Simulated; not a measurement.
Results of a calculation; reference values are marked as such.
All-electron atom: the protactinium ion Pa52+ in [Kr] 4d3. Code: a radial shooting solver on a logarithmic mesh with Libxc functionals. Model: Dirac Kohn-Sham, PBE, spin-unpolarised, spherical densities, point nucleus; open shells are shared between the two j in proportion to 2j + 1.

Radial electron density D(r) = 4 pi r^2 rho(r):

r (bohr)  D(r) (e/bohr)
0.001037          23.05
0.001179          27.19
0.00134           31.96
0.001511          37.06
0.001717          43.20
0.001952          50.10
0.002218          57.76
0.002521          66.15
0.002842          74.62
0.00323           84.16
0.003672          94.01
0.004173          103.9
0.004705          112.9
0.005348          121.8
0.006078          129.4
0.006908          135.3
0.007851          139.2
0.008852          140.5
0.01006           139.7
0.01143           136.7
0.013             132.2
0.01477           127.6
0.01665           124.4
0.01893           123.6
0.02151           126.7
0.02445           134.2
0.02779           145.3
0.03133           157.1
0.03561           168.1
0.04047           174.1
0.046             172.5
0.05228           163.6
0.05895           151.2
0.067             139.2
0.07614           134.0
0.08654           138.4
0.09836           149.4
0.1109            158.5
0.126             157.9
0.1433            141.7
0.1628            113.7
0.1851            84.37
0.2086            65.38
0.2371            57.50
0.2695            56.85
0.3063            54.12
0.3454            45.05
0.3925            30.40
0.4461            16.29
0.5071            6.791
0.5763            2.155
0.6498           0.5583
0.7385          0.09557
0.8394          0.01127
0.954         0.0008763

D(r) has 4 maxima, at r = 0.00899, 0.0421, 0.118, 0.265 bohr, and minima at 0.0183, 0.0768, 0.257 bohr, inside which lie 2.07, 10.94, 30.19 electrons.

Run time: the calculation behind this took 0.13 s (wall time) on one thread (processor not recorded).
